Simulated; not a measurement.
fac-Cr(formylacetonate)3 (C12H15CrO6), relaxed as a quartet with UKS PBE-D4/def2-SVP, starting from the GFN2-xTB geometry. Force threshold 0.03 eV/Å.

Start:

```xyz
34

Cr   -0.1047    0.3915   -0.4870
O     0.5614    2.2347   -0.6261
C     0.5204    3.1167    0.2663
C     0.0238    2.9803    1.5585
C    -0.5258    1.7866    2.0504
C    -1.0314    1.7447    3.4749
O    -0.6305    0.7260    1.3801
H     0.9259    4.1016   -0.0112
H     0.0666    3.8372    2.2119
H    -2.0873    1.4794    3.4714
H    -0.8978    2.6974    3.9759
H    -0.4999    0.9667    4.0196
O     0.4236    0.0606   -2.3499
C     1.5394   -0.3514   -2.7517
C     2.6406   -0.6866   -1.9714
C     2.6472   -0.5986   -0.5707
C     3.8986   -0.9902    0.1825
O     1.6687   -0.2096    0.1192
H     1.6504   -0.4556   -3.8415
H     3.5314   -1.0306   -2.4720
H     4.2623   -0.1292    0.7409
H     4.6757   -1.3428   -0.4870
H     3.6534   -1.7680    0.9030
O    -1.8744    0.9896   -1.0950
C    -2.8882    0.2717   -1.2758
C    -2.9936   -1.0990   -1.0665
C    -1.9297   -1.8922   -0.6095
C    -2.1532   -3.3747   -0.4120
O    -0.7796   -1.4525   -0.3466
H    -3.7873    0.7917   -1.6402
H    -3.9421   -1.5715   -1.2655
H    -1.4639   -3.9271   -1.0483
H    -3.1728   -3.6611   -0.6466
H    -1.9272   -3.6356    0.6201
```

```csv
step,energy (eV),largest force component (eV/Å),SCF passes
1,-53341.4421,1.253,42
2,-53341.6472,0.392,26
3,-53341.6698,0.101,25
4 (rejected),-53341.6697,0.099,16
5,-53341.6708,0.026,18
```

Force components are those of the run's own axes.

End:

```csv
atom,x (Å),y (Å),z (Å)
Cr1,-0.107,0.397,-0.493
O2,0.591,2.225,-0.667
C3,0.551,3.114,0.247
C4,0.040,2.984,1.548
C5,-0.529,1.786,2.045
C6,-1.042,1.720,3.465
O7,-0.651,0.707,1.368
H8,0.980,4.104,-0.037
H9,0.093,3.860,2.209
H10,-2.117,1.445,3.453
H11,-0.913,2.673,4.009
H12,-0.513,0.910,4.007
O13,0.374,0.058,-2.367
C14,1.509,-0.363,-2.767
C15,2.627,-0.694,-1.983
C16,2.643,-0.594,-0.571
C17,3.882,-0.978,0.203
O18,1.658,-0.187,0.138
H19,1.610,-0.474,-3.873
H20,3.529,-1.048,-2.501
H21,4.244,-0.099,0.776
H22,4.694,-1.349,-0.448
H23,3.620,-1.756,0.949
O24,-1.867,1.039,-1.082
C25,-2.893,0.303,-1.262
C26,-3.000,-1.083,-1.060
C27,-1.925,-1.889,-0.613
C28,-2.123,-3.373,-0.409
O29,-0.751,-1.453,-0.355
H30,-3.803,0.838,-1.622
H31,-3.971,-1.556,-1.262
H32,-1.414,-3.930,-1.055
H33,-3.155,-3.700,-0.631
H34,-1.870,-3.635,0.639
```

By distances, no bond broke or formed. The bond that changes most is C28–H34, from 1.09 to 1.11 Å (atoms count from 1).

No frequencies were taken in this run, so the end may be a saddle point.

Run time 20 s (2 threads of AMD EPYC 7R13 on a shared host and a share (18 GiB) of an NVIDIA H100 80GB HBM3).
